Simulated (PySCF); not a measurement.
Al(H)2(Me)(AsH3) (CH₈AlAs), SMILES [AsH3].[CH3][AlH2] (of its parts, which are bonded in the computed structure), neutral, multiplicity 1.

Geometry: PBE0-D3(BJ)/def2-SVP.

Method: B3LYP/def2-TZVP (PySCF).

Isolated molecule, no solvent.

Problem. Estimate the frontier levels, gap, dipole moment and polarisability. (An estimate is asked for; the answer gives what the named calculation found.)

Solution. 
- highest occupied level = -7.31 eV
- lowest empty level = -0.52 eV
- orbital gap = 6.79 eV
- dipole moment = 3.49 D
- quadrupole, principal values (traceless, Buckingham form, about the centre of nuclear charge) = -2.95, -1.45, 4.40 D·Å
- mean static polarisability = 76.9 bohr³ (11.39 Å³)
- polarisability, principal values = 67.2, 73.6, 89.8 bohr³
